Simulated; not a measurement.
Reactions of CH7ClSSi2, SMILES `S[SiH2][SiH2]CCl`.

Gas-phase electronic energies from the program, PBE0-D4/def2-TZVP geometries. CCSD(T)/CBS is the MP2 limit (def2-TZVPP, def2-QZVPP) plus CCSD(T) − MP2 in def2-TZVPP, frozen cores. This one scheme is used for every species. DFT in def2-TZVPP. For Ge outer-core shells are correlated without core-valence functions, which leaves a few kJ/mol of doubt a bond. Scalar relativity is left out up to krypton. One conformer a species, not always the lowest.

| reaction | MP2/CBS(def2) (eV) | r2SCAN-D4 (eV) | PBE-D4 (eV) | CCSD(T)/CBS(def2) (eV) |
| --- | --- | --- | --- | --- |
| `S[SiH2][SiH2]CCl` + `F[CH2][GeH3]` → `F[CH]([GeH3])CCl` + `[SiH3][SiH2]S` | 0.14 | 0.12 | 0.14 | 0.12 |
| `S[SiH2][SiH2]CCl` + H₂S → `S[SiH2]CCl` + `[SiH3]S` | -0.72 | -0.62 | -0.52 | -0.63 |
| `S[SiH2][SiH2]CCl` + `C#CS` → `[SiH3][SiH2]CCl` + `C#CSS` | 0.94 | 0.87 | 0.80 | 0.92 |
| `S[SiH2][SiH2]CCl` + `S=[CH][GeH3]` → `ClC[SiH2][GeH3]` + `S=C[SiH2]S` | -0.40 | -0.36 | -0.33 | -0.36 |
| `S[SiH2][SiH2]CCl` + H₂O → `O[SiH2][SiH2]S` + `CCl` | -0.93 | -0.99 | -0.89 | -0.93 |

Largest T1 diagnostic: 0.014, for `S=C[SiH2]S`.

Wall-clock times of runs on species here: PBE0-D4/def2-TZVP vibrational analysis (12 runs), 0.8 s to 2.7 min each. They ran on 2 threads of various Arm Neoverse and Intel Xeon processors (where recorded). Some shared hosts; development build.
